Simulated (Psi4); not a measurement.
Input for Psi4:
```
memory 2 GB

molecule {
-1 2
C     1.06928149   -0.35955971    0.02087445
N    -0.05456767    0.36781163    0.45848150
C    -1.15607006    0.24273579   -0.36293770
H     1.58101274    0.06926463   -0.88808148
H     1.83344785   -0.37771953    0.81756318
H     0.86242092   -1.43185037   -0.25794743
H    -1.28456639   -0.70105407   -0.94261144
H    -2.08960997    0.56762135    0.11408616
}

set {
  basis 6-31g
  reference uks
}

energy('blyp')
print_variables()
```

Estimate the total energy that BLYP/6-31G (Psi4) returns for this input.

-133.7556 Eh

Give the number of basis functions at the level BLYP/6-31G.

37

What <S^2> does BLYP/6-31G give?

0.751

What nuclear repulsion energy does BLYP/6-31G give?

70.7147 Eh

A gas-phase anion may not be bound at this level; its values then depend on the basis.

These values belong to the state on which the SCF converged, which isn't shown to be the lowest.

Roughly what does it cost on one core?

about 10 core-seconds (a rough figure).
